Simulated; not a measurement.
Values are calculated unless marked as measured or tabulated.
All-electron atom: Cm LVII in [Kr] 4d4. Level of theory: non-relativistic Kohn-Sham, LB94 model potential, spin-polarised, spherical densities, point nucleus; open shells are filled with parallel spins first (spin-orbit coupling, left out, can overturn this in heavy ions); relativity is left out, which matters for an element this heavy (a radial shooting solver on a logarithmic mesh with Libxc functionals).

Unscreened Slater integrals over Kohn-Sham orbitals (hartree). They are taken over the spin-up orbitals.

F0(4d,4d): 3.0464
F2(4d,4d): 1.5530
F4(4d,4d): 1.0606
F0(4d,4p): 2.9669
F2(4d,4p): 1.5122
G1(4d,4p): 1.8091
G3(4d,4p): 1.1781
F0(4d,4s): 2.9383
G2(4d,4s): 1.3666
F0(4d,3d): 3.8799
F2(4d,3d): 1.1864
F4(4d,3d): 0.60238
G0(4d,3d): 0.36468
G2(4d,3d): 0.47571
G4(4d,3d): 0.37925
F0(4p,4p): 2.9056
F2(4p,4p): 1.5151
F0(4p,4s): 2.8796
G1(4p,4s): 1.9289
F0(4p,3d): 3.6922
F2(4p,3d): 1.0521
G1(4p,3d): 0.33635
G3(4p,3d): 0.34062
F0(4s,4s): 2.8567
F0(4s,3d): 3.6204
G2(4s,3d): 0.31504
F0(3d,3d): 6.8943
F2(3d,3d): 3.5641
F4(3d,3d): 2.3054

Derived for the open shells (J is the average intra-shell exchange parameter used in DFT+U). 4d: Racah B = F2/49 - 5 F4/441 = 0.01967 hartree, C = 35 F4/441 = 0.08417 hartree, C/B = 4.28, F4/F2 = 0.683, J = (F2 + F4)/14 = 0.1867 hartree.

Time and hardware: the run behind this took 0.18 s on one thread (processor not recorded).
